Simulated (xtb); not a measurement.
H4Al2Br2O4, singlet, at a GFN2-xTB geometry (such geometries of metal compounds can be far from the true shape). Base run: GFN2-xTB (xtb).

xtb was given this input:
```
$ xtb mol.xyz --gfn 2 --json

# file mol.xyz
12

Al     1.54394372    -0.03427294    -0.01592846
Al    -1.54387121     0.03434458     0.02174116
Br     0.04095161     1.85805360    -0.02771576
O      2.20325404    -0.02996790     1.48059210
H      2.62678664    -0.02870655     2.32255246
O      2.18066230    -0.06729671    -1.52177777
H      2.58767672    -0.08698611    -2.37161633
Br    -0.04105901    -1.85815971     0.01910545
O     -2.16565348     0.06711810     1.53389034
H     -2.56805634     0.08673342     2.38592666
O     -2.21795618     0.03044952    -1.46811707
H     -2.64604411     0.02931780    -2.30776785
```

Each row names what was changed in the base input (with any setting that the change needs).

```csv
change,ΔE vs base (mEh),HOMO-LUMO gap (eV),dipole (D),G_solv (kcal/mol),SCF cycles
base,0.000,6.77,0.03,-,14
file = coord,0.000,6.77,0.03,-,14
etemp = 5000,-0.050,6.77,0.03,-,14
acc = 1000,0.007,6.76,0.03,-,10
gbsa = chcl3,-21.353,6.78,0.03,-14.05,14
alpb = dmso,-49.437,6.89,0.04,-37.45,14
alpb = ch2cl2,-18.526,6.79,0.03,-11.94,14
```

ALPB and GBSA are two models with their own fitted parameters for each solvent, which aren't always the measured dielectric constant.
